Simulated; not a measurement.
**Which method gave which barrier?**

Saddle point of C3H9Al, singlet (C₃H₆ (C=CC) + AlH₃ → C₃H₉Al ([CH3][CH2][CH2][AlH2]); bonds formed: Al1–C5, H2–C6; bonds broken: Al1–H2), PBE0-D4/def2-TZVP structure:

```xyz
13
angstrom
Al 0.3144 -0.7086 1.5487
H -1.1354 -0.7152 0.7391
H 1.1363 -1.9901 1.1035
H 0.1051 -0.1136 3.0028
C 0.8744 0.8749 0.2493
C -0.3973 0.5445 -0.2303
C -0.5761 -0.2040 -1.5128
H 1.7431 0.5308 -0.3014
H 0.9971 1.7528 0.8720
H -1.2320 1.1653 0.0805
H 0.1788 -0.9849 -1.6200
H -1.5645 -0.6551 -1.5928
H -0.4439 0.5031 -2.3386
```

Program: an electronic-structure code. Basis: def2-TZVPP, with def2-QZVPP for the basis limit. Cores are frozen in the correlated methods. Extrapolation: Hartree–Fock as exp(−7.88 √X), correlation as X^−2.97. Four methods, as single points on the PBE0-D4 structures, gave these electronic barriers from the start structure: 0.306, 0.375, 0.600, 0.867 eV.

Question: The methods were, in alphabetical order, BHLYP-D4, HF, PBE-D4, PBE0-D4. Which gave which? (A judgement: the text doesn't fix the answer.)

Answer: Computed: PBE-D4 0.306; PBE0-D4 0.375; BHLYP-D4 0.600; HF 0.867 eV. For comparison, CCSD(T) at an estimated basis limit (MP2 extrapolated from triple and quadruple zeta, plus CCSD(T) − MP2 in triple zeta) gives 0.545 eV.

T1 diagnostic: at most 0.015.

Labels in which every atom is bracketed show which atoms are joined, not bond orders.

For scale, one of the runs: CCSD(T)/def2-TZVPP, 261 basis functions, launched by `dft run in.yaml --threads 4 --pin off --events-out ev --progress --plain --max-ram 9574MiB`. The run took 2.1 min on 4 CPU threads of an Arm Neoverse V1 (shared host), with 6.1 GiB of host memory at its peak.
